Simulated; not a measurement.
Ionisation ladder of einsteinium, from Es22+ to Es43+. Each ion is in the ground configuration listed by NIST, and IE = E(next ion) - E(this ion). All-electron calculation, Dirac Kohn-Sham, relativistic LDA (MacDonald-Vosko exchange, VWN5 correlation), spin-unpolarised, spherical densities, finite nucleus; open shells fill j = l - 1/2 first; Fermi nuclear charge, rms radius 5.85 fm (estimated from 0.836 A^(1/3) + 0.57 fm). Program: a radial shooting solver on a logarithmic mesh with Libxc functionals.

species           configuration  E (hartree)  IE, Delta-SCF (eV)  -e(HOMO) (eV)   HOMO  <r> HOMO (bohr)  IE, NIST (eV)    kind  error (eV)
Es22+             [Xe] 4f14 5d9  -33699.7902              607.88         591.89  5d5/2            0.702            606  theory        +1.9
Es23+             [Xe] 4f14 5d8  -33677.4510              640.12         623.94  5d5/2            0.696            638  theory        +2.1
Es24+             [Xe] 4f14 5d7  -33653.9269              672.76         656.38  5d5/2            0.690            672  theory        +0.8
Es25+             [Xe] 4f14 5d6  -33629.2034              705.78         689.21  5d5/2            0.684            705  theory        +0.8
Es26+             [Xe] 4f14 5d5  -33603.2665              739.17         722.41  5d5/2            0.678            738  theory        +1.2
Es27+             [Xe] 4f14 5d4  -33576.1025              791.64         774.30  5d3/2            0.656            790  theory        +1.6
Es28+             [Xe] 4f14 5d3  -33547.0103              826.55         809.04  5d3/2            0.651            824  theory        +2.6
Es29+             [Xe] 4f14 5d2  -33516.6351              861.82         844.13  5d3/2            0.645            861  theory        +0.8
Es30+             [Xe] 4f14 5d1  -33484.9638              897.43         879.57  5d3/2            0.640            895  theory        +2.4
Es31+                 [Xe] 4f14  -33451.9840              1056.8         1038.2  5p3/2            0.614           1060  theory        -3.2
Es32+    [Kr] 4d10 4f14 5s2 5p5  -33413.1462              1094.3         1075.5  5p3/2            0.610           1100  theory        -5.7
Es33+    [Kr] 4d10 4f14 5s2 5p4  -33372.9328              1131.9         1113.1  5p3/2            0.606           1140  theory        -8.1
Es34+    [Kr] 4d10 4f14 5s2 5p3  -33331.3359              1169.7         1150.8  5p3/2            0.602           1180  theory       -10.3
Es35+    [Kr] 4d10 4f14 5s2 5p2  -33288.3495              1327.3         1306.4  5p1/2            0.545           1310  theory       +17.3
Es36+    [Kr] 4d10 4f14 5s2 5p1  -33239.5711              1369.3         1348.3  5p1/2            0.542           1360  theory        +9.3
Es37+        [Kr] 4d10 4f14 5s2  -33189.2489              1492.6         1471.2  5s1/2            0.532           1480  theory       +12.6
Es38+        [Kr] 4d10 4f14 5s1  -33134.3966              1535.2         1514.0  5s1/2            0.529           1530  theory        +5.2
Es39+            [Kr] 4d10 4f14  -33077.9779              1824.2         1787.8  4f7/2            0.298           1690  theory      +134.2
Es40+            [Kr] 4d10 4f13  -33010.9397              1897.8         1860.8  4f7/2            0.296           1780  theory      +117.8
Es41+            [Kr] 4d10 4f12  -32941.1970              1972.5         1934.9  4f7/2            0.293           1870  theory      +102.5
Es42+            [Kr] 4d10 4f11  -32868.7106              2048.2         2010.1  4f7/2            0.290           1950  theory       +98.2
Es43+            [Kr] 4d10 4f10  -32793.4419              2124.9         2086.4  4f7/2            0.288           2040  theory       +84.9

Reference values: NIST Atomic Spectra Database (exp. = measured, semi-emp. = semi-empirical, theory = theoretical value adopted there). The ionisation energy per charge of the ion left behind rises most, in proportion, at Es39+ ([Kr] 4d10 4f14), from 39.365 to 45.605 eV. Spin polarisation and multiplet splitting are left out, so open shells lie too high by an amount that depends on their filling.

Beside tabulated values, note that spin-unpolarised runs miss the spin-polarisation part of the exchange energy of open shells.

Time and hardware: 23 timed runs behind this needed 0.12 to 0.17 s of wall time each (median 0.15 s), on one thread (processor not recorded).
